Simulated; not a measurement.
The plutonium ion Pu86+, 8 electrons, occupied as [He] 2s2 2p4.

Method: scalar-relativistic Kohn-Sham, exchange-only LDA, spin-polarised, spherical densities, point nucleus; open shells are filled with parallel spins first (spin-orbit coupling, left out, can overturn this in heavy ions); computed with a radial shooting solver on a logarithmic mesh with Libxc functionals.

Energy parts (hartree):
| part | energy |
|---|---|
| total | -16982.6888 |
| kinetic | 21847.2466 |
| electron-nucleus | -39441.7931 |
| Hartree | 754.1644 |
| exchange | -142.3067 |

Orbitals (lengths in bohr, moments of r in powers of bohr; <r^-3> diverges for s and p1/2; r(max) is where P^2 peaks; r(90%) holds 90 % of the orbital's charge):
| orbital | occ. | eigenvalue (hartree) | r(90%) | r(max) | <r^-3> | <r^4> |
|---|---|---|---|---|---|---|
| 1s up | 1 | -4868.436 | 0.0245 | 0.007796 | - | 1.725e-07 |
| 1s down | 1 | -4866.627 | 0.0245 | 0.007794 | - | 1.723e-07 |
| 2s up | 1 | -1188.715 | 0.0847 | 0.04612 | - | 0.00002136 |
| 2s down | 1 | -1185.978 | 0.0848 | 0.04614 | - | 0.00002144 |
| 2p up | 3 | -1042.318 | 0.0824 | 0.03942 | 55130 | 0.00001909 |
| 2p down | 1 | -1039.249 | 0.0825 | 0.03945 | 55020 | 0.00001920 |
| 3s up | 0 | -494.2157 | 0.190 | 0.1240 | - | 0.0005539 |
| 3s down | 0 | -493.3756 | 0.190 | 0.1242 | - | 0.0005568 |
| 3p up | 0 | -451.5947 | 0.195 | 0.1246 | 16880 | 0.0006007 |
| 3p down | 0 | -450.7082 | 0.195 | 0.1248 | 16830 | 0.0006046 |

The highest occupied level is 2p down at -28279 eV. Summed over all electrons, <r^2> = 0.02000 bohr^2, which gives a Langevin (diamagnetic) susceptibility term of -0.0158 x 10^-6 cm^3/mol. Spin moment in Bohr magnetons: 2. The density falls to 0.001 e/bohr^3 at r = 0.24 bohr. For comparison, the ionisation energy in NIST's Atomic Spectra Database is 27400 eV (theoretical). In exact Kohn-Sham theory the highest level is minus the ionisation energy; the functional's error, spin-orbit coupling or QED terms that a run lacks, the filling of open shells and the uncertainty of a tabulated value can all part the two.

Cost: the run behind this took 0.09 s on one thread (processor not recorded).
